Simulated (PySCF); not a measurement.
Predicted microwave data (PBE0-D3(BJ)/def2-SVP geometry optimisation, gas phase in PySCF 2.14.0) for one isomer of C7H12O2:

| Property | Result |
| --- | --- |
| Rotational constants | A = 3522, B = 726.5, C = 680.7 MHz |
| Dipole components | \|μa\| = 1.21 D, \|μb\| = 1.46 D, \|μc\| = 0.99 D |
| Inertial defect | -96.69 u·Å² |
| κ | -0.97 |

Task: Which candidate fits, each taken in the one conformer that was computed?
A. `[CH3:1][CH:2]([CH3:3])[C@H:4]([CH3:5])[C:6](=[O:7])[CH:8]=[O:9]` with C1–C2–C4–C5 -52°, C2–C4–C6–O7 31°, C4–C6–C8–O9 5°
B. `[CH3:1][CH2:2]/[C:3]([CH3:4])=[C:5](\[CH3:6])[O:7][CH:8]=[O:9]` with C1–C2–C3–C4 82°, C3–C5–O7–C8 114°, C5–O7–C8–O9 -2°
C. `[CH3:1][C:2](=[O:3])[O:4][CH2:5][CH:6]=[C:7]([CH3:8])[CH3:9]` with C1–C2–O4–C5 180°, C2–O4–C5–C6 -80°, O4–C5–C6–C7 -111°

Result: C. It is CC(=O)OCC=C(C)C, a near-prolate asymmetric top, point group C1. The candidates at the same level (rigid rotor, commonest isotopes):

```
               SMILES  A (MHz)  B (MHz)  C (MHz)  μa (D)  μb (D)  μc (D)  Δ (u·Å²)  point group                        rotor
    CC/C(C)=C(\C)OC=O     2977    978.8    841.1    1.52    0.18    1.09    -85.25           C1               asymmetric top
      CC(=O)OCC=C(C)C     3522    726.5    680.7    1.21    1.46    0.99    -96.69           C1  near-prolate asymmetric top
CC(C)[C@H](C)C(=O)C=O     2381     1086    965.3    0.96    0.65    0.03   -154.07           C1               asymmetric top
```

`CC(C)[C@H](C)C(=O)C=O` has B 49 % too high; `CC/C(C)=C(\C)OC=O` has B 35 % too high. No structure here is proved a minimum.

Time and hardware: 3 timed runs behind this (PBE0-D3(BJ)/def2-SVP geometry optimisation; inputs of 21 atoms) took 2.7 to 3.6 min of wall time each, on one thread of Intel Xeon Platinum 8488C or Intel Xeon Platinum 8581C (where recorded). Some hosts were shared with other jobs, which can slow a run.
